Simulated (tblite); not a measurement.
Al$_{2}$Cl$_{2}$F$_{4}$, singlet, geometry from GFN2-xTB (such geometries of metal compounds can be far from the true shape); tblite 0.6.0 with GFN1-xTB.

The tblite input:
```
$ tblite run mol.xyz --method gfn1 --charge 0 --spin 0 --efield 0,0,0.1 --json tblite.json --no-restart

# file mol.xyz
8

Al     1.45964656    -0.00886966     0.00954025
Al    -1.45964656     0.00886966    -0.00954025
Cl     0.00973733     1.60173173    -0.00065421
F      2.23181311    -0.01297337     1.45524415
F      2.25063673    -0.01426459    -1.42594686
Cl    -0.00973733    -1.60173173     0.00065421
F     -2.25063673     0.01426459     1.42594686
F     -2.23181311     0.01297337    -1.45524415
```

**Question.** Write the output that tblite gives for this input, abridged.

**Answer.** 
```
xTB calculator
 | screened Coulomb repulsion
 | Coulomb electrostatics
 |  * isotropic Klopman-Ohno-Mataga-Nishimoto electrostatics
 |  * onsite third-order electrostatics
 | DFT-D3(BJ) dispersion correction
 | Interactions (1)
 | [1] electric field

halogen bonding energy    0.0000000000000E+00 Eh
repulsion energy          5.6731758452176E-02 Eh
dispersion energy        -3.7437557961038E-03 Eh
interaction energy        0.0000000000000E+00 Eh
number of electrons       4.8000000000000E+01 e
integral cutoff           4.0000000000000E+01 bohr

------------------------------------------------------------
  cycle        total energy    energy error   density error
------------------------------------------------------------
      1     -31.84081954804  -3.1893808E+01   4.4262685E-01
      2     -32.09822381643  -2.5740427E-01   2.1290728E-01
      3     -32.10855531497  -1.0331499E-02   1.0489074E-01
      4     -32.08761988424   2.0935431E-02   7.6995796E-02
      5     -32.10789196873  -2.0272084E-02   3.8721994E-02
      6     -32.11528260273  -7.3906340E-03   1.3547618E-03
      7     -32.11528826416  -5.6614325E-06   8.1618857E-04
      8     -32.11529180392  -3.5397547E-06   5.4779048E-05
      9     -32.11529180870  -4.7819739E-09   2.0536710E-05
     10     -32.11529181017  -1.4677397E-09   1.0620363E-05
------------------------------------------------------------

electronic energy        -3.2168279812824E+01 Eh
total energy             -3.2115291810168E+01 Eh

Post processing:
 | Mayer-Wiberg bond orders

[Info] JSON dump of results written to 'tblite.json'
```
